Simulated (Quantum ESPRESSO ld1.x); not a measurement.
Species: Ag III. Configuration: [Kr] 4d7 5s1 5p1 (not the ground configuration).

All-electron calculation, Dirac Kohn-Sham, PBEsol, spin-unpolarised, spherical densities, point nucleus; open shells fill j = l - 1/2 first. Program: ld1.x of Quantum ESPRESSO 7.5.

Energy parts (hartree):
total: -5312.61
kinetic: 5559.93
electron-nucleus: -12831.87
Hartree: 2104.86
exchange-correlation: -145.53

Orbitals (lengths in bohr, moments of r in powers of bohr; <r^-3> diverges for s and p1/2; r(90%) holds 90 % of the orbital's charge):
orbital	occ.	eigenvalue (hartree)	<r^-3>	r(90%)	<1/r>	small-component weight
1s1/2	2	-931.103	-	0.0558	49.42	2.96e-02
2s1/2	2	-138.194	-	0.208	11.38	6.20e-03
2p1/2	2	-128.532	-	0.187	11.37	6.22e-03
2p3/2	4	-122.095	3492	0.194	10.68	5.97e-03
3s1/2	2	-26.3911	-	0.543	3.982	1.74e-03
3p1/2	2	-22.5494	-	0.543	3.888	1.69e-03
3p3/2	4	-21.4126	627.1	0.558	3.721	1.62e-03
3d3/2	4	-14.6085	96.40	0.544	3.558	1.51e-03
3d5/2	6	-14.3794	90.75	0.549	3.515	1.49e-03
4s1/2	2	-4.73736	-	1.31	1.539	4.53e-04
4p1/2	2	-3.51108	-	1.41	1.424	3.99e-04
4p3/2	4	-3.31549	108.0	1.46	1.372	3.80e-04
4d3/2	4	-1.42174	11.08	1.89	1.090	2.54e-04
4d5/2	3	-1.39603	10.35	1.91	1.077	2.49e-04
5s1/2	1	-0.91946	-	3.41	0.5495	7.83e-05
5p1/2	1	-0.65951	-	4.01	0.4657	5.77e-05
5p3/2	0	-0.63783	12.03	4.12	0.4521	5.51e-05

The highest occupied level is 5p1/2 at -17.946 eV. Summed over all electrons, <r^2> = 38.49 bohr^2, which gives a Langevin (diamagnetic) susceptibility term of -30.5 x 10^-6 cm^3/mol. The density falls to 0.001 e/bohr^3 at r = 4.03 bohr.

The calculation behind this needed 0.68 s of wall time on one thread (processor not recorded).
